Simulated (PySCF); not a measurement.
These 3 structures share the formula C5H9ClO2. The calculation used PBE0-D3(BJ)/def2-SVP geometry optimisation, gas phase (PySCF). One conformer each; no zero-point energy, no entropy. No frequencies were run at this level. Point groups hold within 0.08 Å.

Problem. Order them by energy at this level, lowest first, and give relative energies in kcal/mol.
A. `[CH3:1][C@@H:2]1[O:3][CH2:4][O:5][C@H:6]1[CH2:7][Cl:8]` with O5–C6–C7–Cl8 61°, C1–C2–O3–C4 -157°, C2–O3–C4–O5 38°, O3–C4–O5–C6 -25°, C4–O5–C6–C7 -122°
B. `[CH3:1][C:2](=[O:3])[O:4][C@H:5]([CH3:6])[CH2:7][Cl:8]` with C1–C2–O4–C5 -178°, C2–O4–C5–C6 -162°, O4–C5–C7–Cl8 58°
C. `[CH3:1][C:2]([CH3:3])([Cl:4])[CH2:5][C:6](=[O:7])[OH:8]` with C1–C2–C5–C6 66°, C2–C5–C6–O7 -7°, C5–C6–O8–H 179°

Solution. C (0.0), B (9.7), A (31.9).

As drawn, the lowest has a C=O bond, an O–H bond and a C(=O)–O unit, which the highest lacks.

```
              SMILES      E (Eh)  E rel (kcal/mol)  dipole (D)  point group      A, B, C (MHz)
    CC(C)(Cl)CC(=O)O  -805.70631               0.0        1.80      near Cs  3029, 1004, 904.5
  CC(=O)O[C@H](C)CCl  -805.69086               9.7        1.52           C1  2404, 1100, 965.3
C[C@@H]1OCO[C@H]1CCl  -805.65551              31.9        1.94           C1   2551, 1299, 1087
```

Problem. How do the relative energies change in single points at CAM-B3LYP/def2-SVPD (no added dispersion term) on the same geometries?

Solution. 
```tsv
SMILES	PBE0-D3(BJ)/def2-SVP (kcal/mol)	CAM-B3LYP/def2-SVPD (kcal/mol)	shift
CC(C)(Cl)CC(=O)O	0.0	0.0	0.0
CC(=O)O[C@H](C)CCl	9.7	8.0	-1.7
C[C@@H]1OCO[C@H]1CCl	31.9	30.6	-1.3
```

Each column counts from its own lowest isomer. The order is unchanged; the largest shift is 1.7 kcal/mol.

Wall times with 17 atoms in the input: PBE0-D3(BJ)/def2-SVP geometry optimisation (3 runs), 52 s to 4 min each; TDDFT CAM-B3LYP/def2-SVPD (3 runs), 44 s to 3.1 min each. They ran on one thread of Intel Xeon 6975P-C or Intel Xeon at 2.5 GHz (where recorded). The times give a sense of scale, and aren't a controlled comparison. Some hosts were shared with other jobs, which can slow a run.
